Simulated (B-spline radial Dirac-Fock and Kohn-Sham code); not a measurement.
## Magnetic form factor of the 5d shell of Np¹⁷⁺

System: Np¹⁷⁺, [Xe] 4f14 5d8.

Method: configuration-average Dirac-Fock orbitals. Computed with a radial B-spline solver. ⟨j_K⟩ is the integral of the 5d radial density with the spherical Bessel function j_K(4πsr), s = sin θ/λ.

```csv
s (Å⁻¹),⟨j0⟩,⟨j2⟩,⟨j4⟩
0,1.0000,0.0000,0.0000
0.1,0.9481,0.0206,0.0001
0.12,0.9260,0.0292,0.0003
0.14,0.9004,0.0391,0.0006
0.17,0.8562,0.0559,0.0012
0.21,0.7878,0.0812,0.0026
0.26,0.6911,0.1154,0.0058
0.32,0.5658,0.1564,0.0122
0.39,0.4189,0.1980,0.0235
0.48,0.2483,0.2334,0.0441
0.58,0.1027,0.2425,0.0719
0.71,-0.0055,0.2107,0.1066
0.87,-0.0363,0.1345,0.1314
1.06,-0.0026,0.0475,0.1245
1.29,0.0404,-0.0053,0.0807
1.58,0.0452,-0.0047,0.0242
```

Radial moments of the shell: ⟨r²⟩ = 0.7203, ⟨r⁴⟩ = 0.7367, ⟨r⁶⟩ = 0.9926 in powers of bohr.
